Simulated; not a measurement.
Two isomers of C3H8SSi: A = `C=C(C)S[SiH3]`, B = `C1CSC[SiH2]1`.

Calculated with an electronic-structure code (gas phase, PBE0-D4/def2-TZVP geometries, no zero-point term in ΔE). CCSD(T)/CBS is the MP2 limit (def2-TZVPP, def2-QZVPP) plus CCSD(T) − MP2 in def2-TZVPP, frozen cores. Functionals use def2-TZVPP. B3LYP here is the variant with VWN-RPA as its local correlation; programs differ in this. Each species was taken in one conformer, which may not be the lowest.

A:

Z-matrix (Å, degrees):
```
C
C 1 1.492
H 1 1.093 2 110.5
H 1 1.092 2 111.0 3 120.9
H 1 1.094 2 110.7 3 -118.1
S 2 1.793 1 115.1 3 57.8
C 2 1.328 1 124.5 3 -120.6
Si 6 2.130 2 96.4 1 99.6
H 7 1.085 2 120.4 1 -0.7
H 7 1.083 2 121.8 1 179.1
H 8 1.486 6 110.2 2 -52.1
H 8 1.485 6 111.4 2 68.7
H 8 1.485 6 106.6 2 -171.6
```

B:

```xyz
13

C    -1.2021    0.0010    0.4333
C    -0.8358    1.1104   -0.5501
S     0.8882    1.6177   -0.3093
C     1.5983   -0.0464   -0.3167
Si    0.3055   -1.1293    0.5380
H    -1.3908    0.4278    1.4215
H    -2.1071   -0.5268    0.1204
H    -1.4406    2.0101   -0.4154
H    -0.9676    0.7770   -1.5835
H     1.8126   -0.3754   -1.3366
H     2.5383   -0.0136    0.2362
H     0.1136   -2.4205   -0.1809
H     0.6876   -1.4322    1.9431
```

**Question.** Which isomer does CCSD(T)/CBS put lower? Give the gap. (Best estimate.)

**Answer.** Computed: B, by 8.4 kcal/mol.

**Question.** Give E(B) − E(A) in kcal/mol with B2PLYP, PBE0-D4, B3LYP, CCSD/def2-TZVPP, PBE-D4, ωB97M-V, MP2/def2-TZVPP. (Best estimate.)

**Answer.** The program gave: B2PLYP -6.5, PBE0-D4 -11.2, B3LYP -5.0, CCSD/def2-TZVPP -8.0, PBE-D4 -9.1, ωB97M-V -9.6, MP2/def2-TZVPP -9.3. None reverses the order clearly.

Largest T1 diagnostic: 0.011.

In def2-TZVPP, CCSD(T) changes the Hartree–Fock value by −4.6 kcal/mol (the triples alone add +0.2 kcal/mol) and MP2 changes it by −6.0 kcal/mol. From PBE to PBE0 (25 % exact exchange), in def2-TZVPP and without D4, E(B) − E(A) moves by −2.2 kcal/mol.

Wall-clock times of runs on species here (13 atoms): PBE-D4/def2-TZVPP single point (2 runs), 3.4 to 3.5 s each; PBE0-D4/def2-TZVPP single point (2 runs), 4.5 to 5.5 s each; wB97M-V/def2-TZVPP single point (2 runs), 17 to 19 s each; MP2/def2-QZVPP single point (2 runs), 46 to 52 s each; PBE0-D4/def2-TZVP vibrational analysis, 4.2 min; CCSD(T)/def2-TZVPP single point (2 runs), 4.2 to 4.3 min each. They ran on 4 threads of Arm Neoverse V1. The hosts were shared, and the program was a development build.
